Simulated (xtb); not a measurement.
(1S)-1-cyclopropylethanol (C₅H₁₀O), SMILES C1([C@@H](O)C)CC1. All values are semi-empirical tight-binding results from xtb (GFN2-xTB unless named), good for trends rather than for accurate numbers. Geometry: GFN2-xTB. The values are those of a single conformer.

Task: Estimate the properties. (The exact figures need the calculation; the answer reports its results.)

Result: 
```json
{
 "orbital_gap": "9.38 eV",
 "dipole_moment": "2.00 D",
 "zero_point_energy": "87.9 kcal/mol",
 "G − E(el) at 298.15 K (modified RRHO)": "68.7 kcal/mol",
 "static polarisability (D4 model)": "62.7 bohr³",
 "solvation energy, GFN2-xTB/ALPB(water)": "-3.8 kcal/mol",
 "solvation energy, GFN2-xTB/ALPB(octanol)": "-6.0 kcal/mol"
}
```

Task: Give the IR lines (harmonic; lines under 4 % of the strongest left out, lines within 3 cm⁻¹ merged). (The exact figures need the calculation; the answer reports its results.)

Result: ν (cm⁻¹): 269 (w), 339 (vs), 409 (m), 445 (m), 934 (w), 976 (w), 1005 (w), 1021 (w), 1050 (m), 1079 (m), 1110 (s), 1116 (m), 1154 (w), 1218 (w), 1318 (w), 1345 (s), 1404 (w), 2921 (m), 3030 (m), 3037 (m), 3044 (m), 3053 (m), 3088 (m), 3097 (m), 3116 (s), 3533 (w) (against the strongest line: vs over 80 %, s over 45 %, m over 15 %, w over 4 %, vw less)
